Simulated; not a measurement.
The curium ion Cm2+, 94 electrons, occupied as [Rn] 5f(up 5, down 3) (spins set by hand, not the high-spin state).

Calculated with a radial shooting solver on a logarithmic mesh with Libxc functionals: scalar-relativistic Kohn-Sham, r2SCAN, spin-polarised, spherical densities, finite nucleus; meta-GGA in the generalised Kohn-Sham scheme; Fermi nuclear charge, rms radius 5.8153 fm.

Energy parts (Ry):
part                        energy
total                  -62404.7812
kinetic                 74680.0273
electron-nucleus      -159064.5727
Hartree                 22999.6574
exchange-correlation    -1019.8932

Orbitals (lengths in bohr, moments of r in powers of bohr; r(max) is where P^2 peaks):
| orbital | occ. | eigenvalue (Ry) | r(max) | <r> | <1/r> |
|---|---|---|---|---|---|
| 1s down | 1 | -9470.488 | 0.007508 | 0.01280 | 132.6 |
| 1s up | 1 | -9470.488 | 0.007508 | 0.01280 | 132.6 |
| 2s down | 1 | -1803.808 | 0.04517 | 0.05370 | 31.31 |
| 2s up | 1 | -1803.807 | 0.04517 | 0.05370 | 31.31 |
| 2p up | 3 | -1475.975 | 0.03908 | 0.05065 | 25.51 |
| 2p down | 3 | -1475.975 | 0.03908 | 0.05065 | 25.52 |
| 3s up | 1 | -463.5264 | 0.1282 | 0.1386 | 11.51 |
| 3s down | 1 | -463.5023 | 0.1282 | 0.1386 | 11.51 |
| 3p up | 3 | -373.1440 | 0.1320 | 0.1438 | 9.888 |
| 3p down | 3 | -373.1186 | 0.1320 | 0.1438 | 9.889 |
| 3d up | 5 | -299.4593 | 0.1083 | 0.1312 | 9.116 |
| 3d down | 5 | -299.4401 | 0.1082 | 0.1312 | 9.116 |
| 4s up | 1 | -122.3638 | 0.2848 | 0.2988 | 5.029 |
| 4s down | 1 | -122.3527 | 0.2849 | 0.2988 | 5.028 |
| 4p up | 3 | -92.79323 | 0.3062 | 0.3233 | 4.382 |
| 4p down | 3 | -92.78639 | 0.3062 | 0.3234 | 4.382 |
| 4d up | 5 | -64.61367 | 0.3090 | 0.3349 | 3.954 |
| 4d down | 5 | -64.60501 | 0.3090 | 0.3349 | 3.954 |
| 4f up | 7 | -35.45409 | 0.2668 | 0.3276 | 3.611 |
| 4f down | 7 | -35.43456 | 0.2669 | 0.3276 | 3.611 |
| 5s up | 1 | -28.47470 | 0.5869 | 0.6159 | 2.287 |
| 5s down | 1 | -28.40680 | 0.5864 | 0.6151 | 2.291 |
| 5p up | 3 | -19.19789 | 0.6532 | 0.6944 | 1.964 |
| 5p down | 3 | -19.10243 | 0.6525 | 0.6934 | 1.968 |
| 5d up | 5 | -9.77225 | 0.7318 | 0.8075 | 1.644 |
| 5d down | 5 | -9.65562 | 0.7308 | 0.8066 | 1.647 |
| 6s up | 1 | -5.00658 | 1.242 | 1.361 | 0.9723 |
| 6s down | 1 | -4.91232 | 1.245 | 1.368 | 0.9658 |
| 6p up | 3 | -2.81221 | 1.496 | 1.690 | 0.7626 |
| 6p down | 3 | -2.75005 | 1.503 | 1.703 | 0.7554 |
| 5f up | 5 | -1.26777 | 0.9237 | 1.256 | 1.070 |
| 5f down | 3 | -1.15941 | 0.9244 | 1.279 | 1.059 |

The highest occupied level is 5f down at -15.775 eV. The density falls to 0.001 e/bohr^3 at r = 3.63 bohr. The electron density at the nucleus is 9.646e+06 e/bohr^3 (large components only). The spin density at the nucleus is -3.56 e/bohr^3 (1s 0.04, 2s -0.52, 3s -10.36, 4s 13.45, 5s -42.80, 6s 36.65).

Time and hardware: the calculation behind this took 0.34 s of wall time on one thread (processor not recorded).
